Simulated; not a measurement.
Input (RI-MP2/def2-TZVPPD): A basis named .json is the Basis Set Exchange file of that set.

Input:
```yaml
crystal:
  periodic: [false, false, false]
  atoms:
    - {symbol: Cd, position_ang: [0.00000000, 0.00000000, 0.00000000]}
basis:
  gaussian:
    orbitals: def2-TZVPPD.json
    fitting: {mean_field: def2-universal-jkfit, correlation: def2-TZVPPD-RIFIT.json}
total_charge: 1
magnetization: {spin_polarized: true, initial_magnetization: 1}
correlation: {method: mp2, electrons: outside_noble_gas}
scf: {lower_state_search: full}
```

Output:

```
Functional definition: HF
integrals: 0.01 GiB planned
255 factors; integrals over basis functions are off by at most 5.2e-1 eV
176 factors; integrals over basis functions are off by at most 8.9e-1 eV
mean field: 0.08 GiB planned
mean field evaluation 1: about -4533.7574 eV, gradient 3.7e0 eV
mean field evaluation 2: about -4533.7935 eV, gradient 2.0e0 eV
mean field evaluation 4: about -4533.8046 eV, gradient 5.1e-2 eV
mean field evaluation 8: about -4519.8315 eV, gradient 1.3e1 eV
mean field evaluation 16: about -4524.8920 eV, gradient 2.2e0 eV
mean field evaluation 32: about -4533.8046 eV, gradient 1.8e-4 eV
mean field -4533.80459919 eV, -166.6142458971 hartree, gradient 7.9e-6 eV, S^2 0.751171; 4 other end points of the search recorded, 0 dependent functions left out
4 core orbitals not correlated
reference -4533.80459919 eV, -166.6142458971 hartree; 6, 5 occupied and 46, 47 virtual orbitals, 176 factors
second order -10.69672521 eV of doubles, -0.00000000 eV of singles
Total energy: -4544.50132440 eV, -167.0073432980 hartree
```
